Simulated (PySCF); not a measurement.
# Finite-field polarisability of Sn²⁺ (tin, charge +2)

[Kr] 4d10 5s2, closed-shell 1S. Calculation: PySCF 2.14, in aug-cc-pwCVQZ-PP with ECP28MDF; a scalar-relativistic core potential. Frozen: 4s2 4p6 4d10. Energy changes in a uniform field (μhartree):

```csv
axis,F (au),HF,MP2,CCSD,CCSD(T)
x,0.0033,-97.254,-94.920,-93.190,-93.190
x,0.0066,-389.035,-379.705,-372.796,-372.796
```

Task: Derive α along x at CCSD(T) from the two fields.

Result: With ΔE = −αF²/2 − γF⁴/24, α = −(16 ΔE(F) − ΔE(2F))/(6F²) = 17.11 bohr³.

Task: And the mean polarisability at each level?

Result: HF 17.86, MP2 17.43, CCSD 17.11, CCSD(T) 17.11 bohr³.

Timing: the PySCF run behind this took 1.9 min of wall time on 2 threads of Arm Neoverse V2. The host was shared, so the time is rough. Work shared with other runs, such as the integrals, isn't counted.
